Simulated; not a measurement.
Consider the β-hydride elimination: `C[N](C)[In]([OH])[Cl]` → `[OH][InH][Cl]` + `C=NC`.

Calculated with an electronic-structure code (gas phase, PBE0-D4/def2-TZVP geometries, no zero-point term in ΔE). CCSD(T)/CBS is the MP2 limit (def2-TZVPP, def2-QZVPP) plus CCSD(T) − MP2 in def2-TZVPP, frozen cores. DFT in def2-TZVPP. Elements past krypton have def2 core potentials. For In outer-core shells are correlated without core-valence functions, which leaves a few kJ/mol of doubt a bond. One conformer a species, not always the lowest.

`C[N](C)[In]([OH])[Cl]`:

Cartesian coordinates in Å:
```
C 0.851 -1.202 0.603
N 0.343 -0.050 -0.098
C 1.296 0.564 -0.984
In -1.511 0.618 0.133
O -2.793 -0.246 1.355
Cl -2.220 2.485 -1.058
H 1.723 -0.944 1.222
H 0.094 -1.633 1.261
H 1.170 -1.990 -0.097
H 0.864 1.431 -1.489
H 1.637 -0.138 -1.759
H 2.189 0.907 -0.440
H -3.644 0.199 1.351
```

`[OH][InH][Cl]`:

Cartesian coordinates in Å:
```
O -0.640 -1.023 -0.909
In -0.103 0.146 0.580
Cl 1.621 1.561 -0.106
H -0.123 -0.849 -1.701
H -0.755 0.164 2.137
```

`C=NC`:

Z-matrix (Å, degrees):
```
C
N 1 1.439
H 1 1.093 2 109.0
H 1 1.093 2 109.1 3 116.1
H 1 1.100 2 113.7 3 -121.9
C 2 1.257 1 117.9 3 121.5
H 6 1.090 2 119.4 1 -179.9
H 6 1.100 2 123.2 1 0.1
```

```
             level  ΔE (kJ/mol)
           PBE0-D4        113.1
           ωB97M-V        102.7
               PBE         91.9
    MP2/def2-TZVPP        123.2
     HF/def2-QZVPP         71.2
SCS-MP2/def2-QZVPP        113.2
      HF/CBS(def2)         71.3
    CCSD/CBS(def2)        112.5
```

**Question.** What does CCSD(T)/CBS give? (Estimate.)

**Answer.** The program gave: +115.1 kJ/mol. The listed levels differ from it by -2.0, -12.4, -23.2, 8.1, -43.9, -1.9, -43.8, -2.6 kJ/mol.

Largest T1 diagnostic among the species: 0.015.

The D4 term adds +17.7 kJ/mol with B3LYP and +10.0 kJ/mol with PBE0; it sums over pairs of atoms, weighted by their polarisabilities, and B3LYP, whose exchange is more repulsive, gets the larger term. In def2-TZVPP, CCSD(T) changes the Hartree–Fock value by +35.5 kJ/mol (the triples alone add +2.6 kJ/mol) and MP2 changes it by +52.3 kJ/mol.

B3LYP here is the variant with VWN-RPA as its local correlation; programs differ in this.

CCSD(T)/CBS has its own doubt, a few kJ/mol and more with outer-core shells, so smaller differences from it don't rank the levels.

Wall-clock times of runs on species here (5 to 13 atoms): PBE0-D4/def2-TZVPP single point (3 runs), 1.7 to 2.4 s each on 2 threads, plus one NVIDIA H100 GPU for one of the runs; wB97M-V/def2-TZVPP single point (3 runs), 3.5 to 6.5 s each on 2 threads, plus one NVIDIA H100 GPU for one of the runs; CCSD(T)/def2-TZVPP single point (3 runs), 5 to 23 s each on 2 threads, plus one NVIDIA H100 GPU for one of the runs; PBE0-D4/def2-TZVP vibrational analysis (2 runs), 58 to 59 s each on 2 threads. The processor was AMD EPYC 7R13 (where recorded). Some hosts and some GPUs were shared, and the program was a development build.
